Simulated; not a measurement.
Cm2+, 94 electrons, occupied as [Rn] 5f8. Calculated with a radial shooting solver on a logarithmic mesh with Libxc functionals: Dirac Kohn-Sham, PBEsol, spin-unpolarised, spherical densities, point nucleus; open shells fill j = l - 1/2 first.

Radial electron density D(r) = 4 pi r^2 rho(r):

```
   r/bohr * D(r) (the largest magnitude, 187, reaches the edge; | marks zero)
 0.001273 |           *
 0.001471 |             *
 0.001698 |               *
 0.001977 |                  *
 0.002283 |                     *
 0.002658 |                        *
  0.00307 |                            *
 0.003574 |                               *
 0.004128 |                                   *
 0.004767 |                                      *
 0.005549 |                                         *
 0.006409 |                                           *
 0.007461 |                                            *
 0.008616 |                                            *
  0.01003 |                                           *
  0.01158 |                                         *
  0.01338 |                                        *
  0.01558 |                                      *
  0.01799 |                                      *
  0.02094 |                                        *
  0.02418 |                                           *
  0.02815 |                                                *
  0.03251 |                                                    *
  0.03755 |                                                      *
  0.04371 |                                                     *
  0.05048 |                                                  *
  0.05877 |                                              *
  0.06788 |                                            *
  0.07902 |                                             *
  0.09126 |                                                 *
   0.1054 |                                                     *
   0.1227 |                                                    *
   0.1417 |                                             *
    0.165 |                                     *
   0.1905 |                                 *
   0.2218 |                                   *
   0.2561 |                                      *
   0.2958 |                                      *
   0.3444 |                               *
   0.3977 |                      *
    0.463 |               *
   0.5347 |             *
   0.6225 |            *
   0.7189 |           *
   0.8302 |         *
   0.9665 |      *
    1.116 |     *
    1.299 |   *
    1.501 |  *
    1.747 | *
    2.018 |*
     2.33 |*
    2.713 *
    3.133 *
    3.647 *
    4.212 *
    4.903 *
    5.663 *
```

D(r) has 4 maxima, at r = 0.00808, 0.0394, 0.111, 0.271 bohr, and minima at 0.0170, 0.0695, 0.195 bohr, inside which lie 2.10, 10.83, 30.19 electrons.

The run behind this needed 0.24 s of wall time on one thread (processor not recorded).
